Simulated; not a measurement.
# Nudged elastic band run: Ca$_{12}$H$_{2}$C

input.yaml

```yaml
crystal:
  lattice:
    - [7.891312, 0.0, 0.0]
    - [3.945656, 6.834076, 0.0]
    - [0.0, 0.0, 18.443229]
  atoms:
    - { symbol: Ca, position: [0.1666667, 0.1666667, 0.0542204] }
    - { symbol: Ca, position: [0.6666667, 0.1666667, 0.0542204] }
    - { symbol: Ca, position: [0.1666667, 0.6666667, 0.0542204] }
    - { symbol: Ca, position: [0.6666667, 0.6666667, 0.0542204] }
    - { symbol: Ca, position: [-0.16855102, 0.33402453, 0.21581671] }
    - { symbol: Ca, position: [0.33235803, 0.33374043, 0.22069656] }
    - { symbol: Ca, position: [-0.16547644, 0.83270135, 0.22159187] }
    - { symbol: Ca, position: [0.33287752, 0.83418002, 0.22032209] }
    - { symbol: Ca, position: [-0.00537549, 0.02120216, 0.38934541] }
    - { symbol: Ca, position: [0.49840507, -0.00063181, 0.38211135] }
    - { symbol: Ca, position: [-0.00870857, 0.48048664, 0.38972842] }
    - { symbol: Ca, position: [0.51516559, 0.4923002, 0.3890663] }
    - { symbol: C, position: [-0.15561951, 0.32605914, 0.45074403] }
    - { symbol: H, position: [-0.19985115, 0.23612345, 0.4847192] }
    - { symbol: H, position: [-0.16501394, 0.43600512, 0.49138163] }
basis:
  ecutwfc: 420.0
kpoints:
  mp_grid: { grid: [4, 4, 1] }
hamiltonian:
  xc: pbe
  dispersion: d3bj
scf:
  occupations: { method: fermi_dirac, width: 0.15 }
  lower_state_search: "off"
neb:
  images: 5
  f_tol: 0.05
  initial_path: idpp
  max_iterations: 48
  constraints: [{ sites: [0, 1, 2, 3] }]
  final_atoms:
    - { symbol: Ca, position: [0.16666665, 0.16666668, 0.05422044] }
    - { symbol: Ca, position: [0.66666663, 0.16666668, 0.05422044] }
    - { symbol: Ca, position: [0.16666663, 0.6666667, 0.05422044] }
    - { symbol: Ca, position: [0.66666661, 0.6666667, 0.05422044] }
    - { symbol: Ca, position: [-0.16714665, 0.33415014, 0.21544608] }
    - { symbol: Ca, position: [0.33449151, 0.3345591, 0.21538404] }
    - { symbol: Ca, position: [-0.166445, 0.83314056, 0.23985545] }
    - { symbol: Ca, position: [0.33399655, 0.83303356, 0.21539208] }
    - { symbol: Ca, position: [0.00997134, 0.01029127, 0.39046009] }
    - { symbol: Ca, position: [0.47908647, 0.0118484, 0.39054433] }
    - { symbol: Ca, position: [0.01206051, 0.47841004, 0.39061039] }
    - { symbol: Ca, position: [0.50067441, 0.50103245, 0.37758493] }
    - { symbol: C, position: [0.16699818, 0.1661963, 0.44494646] }
    - { symbol: H, position: [-0.1663666, -0.16698436, 0.37793726] }
    - { symbol: H, position: [0.16393268, 0.16135345, 0.50566558] }
  order_check: true
```

Command:

```bash
$ dft run input.yaml --threads 4 --pin off --max-ram 10240MiB --backend cpu --events-out ev --progress --plain --runs-dir out
```

Output, in part (warnings, iteration lines):

```
NEB end point (image 0): max|allowed force component| = 2.496e-2 eV/Å (the criterion of neb.relax_end_points is 1.000e-2)
NEB end point (image 6): max|allowed force component| = 2.119e-2 eV/Å (the criterion of neb.relax_end_points is 1.000e-2)
NEB iter   1: max|band force component| = 1.841e0 eV/Å  barrier→ = 2.8517 eV  barrier← = 1.9443 eV  Δτ_max = 0.2000 Å  (57 SCF iters)
NEB iter   2: max|band force component| = 1.310e0 eV/Å  barrier→ = 2.3460 eV  barrier← = 1.4386 eV  Δτ_max = 0.2000 Å  (42 SCF iters)
NEB iter   3: max|band force component| = 1.361e0 eV/Å  barrier→ = 1.9359 eV  barrier← = 1.0285 eV  Δτ_max = 0.1039 Å  (41 SCF iters)
NEB iter   4: max|band force component| = 6.457e-1 eV/Å  barrier→ = 1.7146 eV  barrier← = 0.8072 eV  Δτ_max = 0.2000 Å  (37 SCF iters)
NEB iter   5: max|band force component| = 7.921e-1 eV/Å  barrier→ = 1.4322 eV  barrier← = 0.5248 eV  Δτ_max = 0.1012 Å  (40 SCF iters)
NEB iter   6: max|band force component| = 6.129e-1 eV/Å  barrier→ = 1.2682 eV  barrier← = 0.3608 eV  Δτ_max = 0.1006 Å  (38 SCF iters)
NEB iter   7: max|band force component| = 2.408e-1 eV/Å  barrier→ = 1.1417 eV  barrier← = 0.2343 eV  CI = image 2  Δτ_max = 0.2000 Å  (38 SCF iters)
NEB iter   8: max|band force component| = 4.073e-1 eV/Å  barrier→ = 1.1359 eV  barrier← = 0.2285 eV  CI = image 2  Δτ_max = 0.1036 Å  (40 SCF iters)
[... lines left out ...]
NEB iter  48: max|band force component| = 5.978e-2 eV/Å  barrier→ = 1.5181 eV  barrier← = 0.6107 eV  CI = image 2  Δτ_max = 0.0998 Å  (31 SCF iters)
Error: NEB band did not converge after 48 iterations: max|band force component| = 5.98e-2 eV/Å (threshold 5.0e-2); raise `neb.max_iterations` in a new run, which can start from the last band evaluated (`neb.initial_path`, with `crystal.atoms` and `neb.final_atoms` set to its first and last images), …
```

It did not converge within its limit. The band didn't meet its force threshold, so its energies are provisional: the largest band force was still 0.06 eV/Å, and over the last iterations the top stayed at 1.52 eV. Neighbouring images lie up to 4.1 Å apart, so the band is torn or far too coarse. Inner images lie below an end point, which means an intermediate or an end that isn't the lowest structure nearby. Limits of this set-up: coarse k mesh, thin slab, slab without dipole correction, a typed lattice constant that wasn't relaxed here.

Final band (atoms are numbered from 1 in the order of the input):

```
image  path coordinate (Å)  energy (eV)  Ca11–H15 (Å)  Ca12–C13 (Å)  C13–H14 (Å)
    0                 0.00         0.00          2.36          2.52         1.13
    1                 1.01         0.07          2.57          2.44         1.14
    2                 2.01         1.52          3.05          2.36         1.97
    3                 6.15         0.48          2.32          2.39         3.09
    4                10.29         0.12          2.56          2.35         4.06
    5                14.42        -0.07          2.31          4.82         4.60
    6                18.56         0.91          3.03          4.71         4.72
```

Time of the run: 61 min on 4 threads of Intel(R) Xeon(R) CPU @ 2.80GHz (Skylake/Cascade Lake) (shared host), peak memory 4.4 GiB.
